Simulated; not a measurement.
```yaml
crystal:
  periodic: [true, true, true]
  atoms:
    - {symbol: Ag, position_ang: [-1.466643, -0.281328, -0.484118]}
    - {symbol: Ag, position_ang: [0.950315, 0.448792, 1.166213]}
    - {symbol: O, position_ang: [0.516328, -0.167463, -0.682095]}
basis:
  gaussian: {orbitals: def2-TZVP, fitting: {mean_field: cc-pVTZ-jkfit}, final_grid: {core_spheres: 5, valence_spheres: 4, degree: 11}}
hamiltonian: {xc: {name: BHLYP}}
```

```sh
$ dft run in.yaml --threads 4 --pin off --events-out ev --progress --plain --max-ram 3916MiB
```

Output, abridged:

```
Error: YAML parse error: error: line 2 column 3: crystal: missing field `lattice` (a structure is typed as `lattice` and `atoms`, a molecule's as `atoms` in Å alone, or read from a run's directory, `checkpoint`)
 --> <input>:2:3
1 | crystal:
2 |   periodic: [true, true, true]
3 |   atoms:
4 |     - {symbol: Ag, position_ang: [-1.466643, -0.281328, -0.484118]}
```

In this input the species is marked periodic without a cell. The input was rejected before any iteration.

The run behind this (3 atoms in its input) lasted 0.05 s of wall time on 4 threads of Arm Neoverse V1. The host was shared with other jobs. The program was a development build.
